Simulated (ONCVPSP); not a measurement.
# Cutoff test, lutetium, ONCV

```
Element                 : lutetium
Generator               : ONCVPSP 4.0.1
Type                    : optimised norm-conserving Vanderbilt (ONCV)
Functional              : BLYP
Relativity              : scalar-relativistic
Frozen core             : [Kr] 4d10 5s2
Valence charge          : 23
Reference configuration : 4f14 5p6 5d1 6s2
Partial waves           : 6s: rc 2.85 bohr, ncon 4, nbas 9, qcut 2 1/bohr, 3 projectors, debl 2.1 Ha; 5p: rc 2.00 bohr, ncon 4, nbas 8, qcut 8.1 1/bohr, 1 projector; 5d: rc 2.25 bohr, ncon 4, nbas 7, qcut 5 1/bohr, 3 projectors, debl 0.7 Ha; 4f: rc 0.70 bohr, ncon 4, nbas 8, qcut 29.5 1/bohr, 1 projector
Local potential         : polynomial inside 0.45 bohr (lpopt 5, dvloc0 0 Ha)
Core correction         : Teter function, fcfact 5, rcfact 1.35
```

For each optimised wave give the share of its norm inside rc, the residual kinetic energy above qcut (Ha) and the cutoffs (Ha) for errors of 10, 1, 0.1 and 0.01 mHa per electron.

```json
{"wave": "6s", "norm inside rc": "0.300", "residual KE": "2.3e-03", "10 mHa": "1.3", "1 mHa": "3.0", "0.1 mHa": "21.2", "0.01 mHa": "28.6"}
{"wave": "s projector 2", "norm inside rc": "0.179", "residual KE": "2.8e-01", "10 mHa": "7.6", "1 mHa": "31.4", "0.1 mHa": "37.2", "0.01 mHa": "42.6"}
{"wave": "s projector 3", "norm inside rc": "0.137", "residual KE": "8.6e-01", "10 mHa": "20.1", "1 mHa": "46.0", "0.1 mHa": "53.6", "0.01 mHa": "73.3"}
{"wave": "5p", "norm inside rc": "0.886", "residual KE": "1.4e-08", "10 mHa": "7.0", "1 mHa": "15.5", "0.1 mHa": "20.9", "0.01 mHa": "24.7"}
{"wave": "5d", "norm inside rc": "0.402", "residual KE": "8.1e-05", "10 mHa": "7.3", "1 mHa": "10.0", "0.1 mHa": "12.3", "0.01 mHa": "29.0"}
{"wave": "d projector 2", "norm inside rc": "0.229", "residual KE": "1.6e-04", "10 mHa": "8.1", "1 mHa": "10.7", "0.1 mHa": "13.3", "0.01 mHa": "20.9"}
{"wave": "d projector 3", "norm inside rc": "0.122", "residual KE": "2.7e-04", "10 mHa": "8.5", "1 mHa": "11.1", "0.1 mHa": "13.6", "0.01 mHa": "20.3"}
{"wave": "4f", "norm inside rc": "0.588", "residual KE": "4.6e-06", "10 mHa": "266.1", "1 mHa": "310.0", "0.1 mHa": "346.9", "0.01 mHa": "384.5"}
```

The occupied waves need 310 Ha and 347 Ha for 1 and 0.1 mHa. Note: ghosts flagged at negative energy: s at -1554.5 eV, s at -299.9 eV, p at -923.9 eV, d at -83.2 eV; GHOST(+) flagged for s at 124.2 eV. A true bound ghost makes a file unfit for plane-wave use. 2 of 4 tests not solved or not reliable.

Time and hardware: the ONCVPSP run behind this needed 4.6 s of wall time on one thread (processor not recorded).
